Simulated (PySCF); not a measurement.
A PySCF script (with the pyscf-properties extension) for the NMR shieldings of SMILES C[Si](C)(C)N1CCCN1, C₆H₁₆N₂Si, on a GFN2-xTB geometry:

```python
import basis_set_exchange as bse
import numpy as np
from pyscf import gto, dft
from pyscf.prop import nmr

atoms = """
C    -1.911431    1.158790   -1.395701
Si   -1.124179    0.117065   -0.017374
C    -1.241348   -1.740768   -0.473491
C    -1.985899    0.384125    1.661144
N     0.482328    0.760020    0.169363
C     1.412099    0.350416    1.207230
C     2.440258   -0.546825    0.490376
C     2.166161   -0.246397   -1.001941
N     1.242662    0.884475   -1.024380
H    -2.905579    0.796830   -1.635104
H    -1.312947    1.119454   -2.298794
H    -1.998619    2.199656   -1.103944
H    -0.692179   -2.360732    0.230679
H    -0.832998   -1.927137   -1.462901
H    -2.270219   -2.087992   -0.476994
H    -3.058363    0.253881    1.564107
H    -1.808113    1.385125    2.039812
H    -1.641403   -0.319573    2.412526
H     1.906211    1.243071    1.614163
H     0.889301   -0.155485    2.014323
H     2.272451   -1.598555    0.713908
H     3.460023   -0.290439    0.773997
H     3.069007   -0.018900   -1.567441
H     1.658313   -1.091593   -1.472347
H     1.773527    1.755633   -0.952079
"""
names = dict.fromkeys(["C", "Si", "N", "H"], "pcSseg-1")
basis = {el: gto.basis.parse(bse.get_basis(n, elements=[el], fmt="nwchem")) for el, n in names.items()}
mol = gto.M(atom=atoms, basis=basis, charge=0, verbose=0)
mf = dft.RKS(mol, xc="PBE0")
mf.grids.level = 2
mf.grids.alignment = dft.numint.BLKSIZE   # the property module wants whole blocks of grid points
mf.conv_tol = 1e-9
mf.kernel()

calc = nmr.RKS(mf)   # GIAO
C = mf.mo_coeff
Co = C[:, mf.mo_occ > 0]
resp = mf.gen_response(singlet=True, hermi=2)
def vind(x):   # induced exchange potential for any number of trial vectors
    d = np.einsum("pi,xij,qj->xpq", C, 2 * x.reshape(-1, C.shape[1], Co.shape[1]), Co, optimize=True)
    return np.einsum("xpq,pi,qj->xij", resp(d - d.transpose(0, 2, 1)), C, Co, optimize=True).ravel()
mo1, _ = nmr.rhf.solve_mo1(calc, with_cphf=vind)
sigma = calc.kernel(mo1)
for i, s in enumerate(sigma):   # ppm
    print("%2d %-2s %9.2f" % (i, mol.atom_pure_symbol(i), np.trace(s) / 3))
```

**Question.** Give the expected output.

**Answer.** 
```
 0 C     187.26
 1 Si    345.17
 2 C     186.13
 3 C     187.11
 4 N     157.37
 5 C     136.38
 6 C     155.15
 7 C     134.50
 8 N     154.79
 9 H      32.08
10 H      30.80
11 H      31.61
12 H      31.97
13 H      31.76
14 H      31.86
15 H      31.80
16 H      31.59
17 H      31.66
18 H      29.03
19 H      28.48
20 H      29.96
21 H      30.04
22 H      28.74
23 H      29.10
24 H      29.21
```

These numbers come from an equivalent density-fitted implementation of the same equations, which agrees with the script to about 0.01 ppm for H and up to a few tenths of a ppm for heavy atoms, so last digits may differ.

**Question.** Turn these shieldings into chemical shifts. δ = σ(ref) − σ, references computed at the same level: $^{13}$C (σ = 186.93 ppm), $^{29}$Si (σ = 349.16 ppm), $^{1}$H (σ = 31.72 ppm) against TMS; $^{15}$N (σ = 267.73 ppm) against NH3.

**Answer.** Averaging equivalent atoms: C 7: 52.4; C 5: 50.5; C 6: 31.8; C 0/2/3: 0.1; Si 1: 4.0; N 8: 112.9; N 4: 110.4; H 18/19: 2.96; H 22/23: 2.80; H 24: 2.50; H 20/21: 1.72; H 9/10/11/12/13/14/15/16/17: 0.04 ppm. Experimental scales use liquid or dissolved standards, which lie at an offset from isolated NH3 (liquid NH3: subtract about 20 ppm).

Size and cost of the density-fitted run: 240 basis functions, 72 s wall time on 1 thread of an Arm Neoverse V1, shared host; peak memory 1.1 GiB.
